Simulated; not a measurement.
Reaction (cleavage of the Si–Si bond): `F[Si]1([SiH3])CS1` + NH₃ → `N[Si]1(F)CS1` + SiH₄

Calculated with an electronic-structure code (gas phase, PBE0-D4/def2-TZVP geometries, no zero-point term in ΔE). CCSD(T)/CBS is the MP2 limit (def2-TZVPP, def2-QZVPP) plus CCSD(T) − MP2 in def2-TZVPP, frozen cores. This one scheme is used for every species. Functionals use def2-TZVPP. One conformer a species, not always the lowest.

| species | ωB97X-V energy (Eh) |
| --- | --- |
| `F[Si]1([SiH3])CS1` | -1118.09604 |
| NH₃ | -56.56247 |
| `N[Si]1(F)CS1` | -882.84153 |
| SiH₄ | -291.84038 |

(1) Work out ΔE.

Largest T1 diagnostic among the species: 0.013.

Answers

(1) ΔE = (-882.84153) + (-291.84038) − (-1118.09604) − (-56.56247) = -0.02340 Eh = -61.4 kJ/mol. CCSD(T)/CBS gives -60.6 kJ/mol.

From PBE to PBE0 (25 % exact exchange), in def2-TZVPP and without D4, ΔE moves by −9.0 kJ/mol. In def2-TZVPP, CCSD(T) changes the Hartree–Fock value by +22.4 kJ/mol (the triples alone add +3.8 kJ/mol) and MP2 changes it by +17.8 kJ/mol.

Wall-clock times of runs on species here: CCSD(T)/def2-TZVPP single point (4 runs), 1 to 86 s each. They ran on 2 to 4 threads of various AMD EPYC and Intel Xeon processors (where recorded). Some shared hosts; development build.
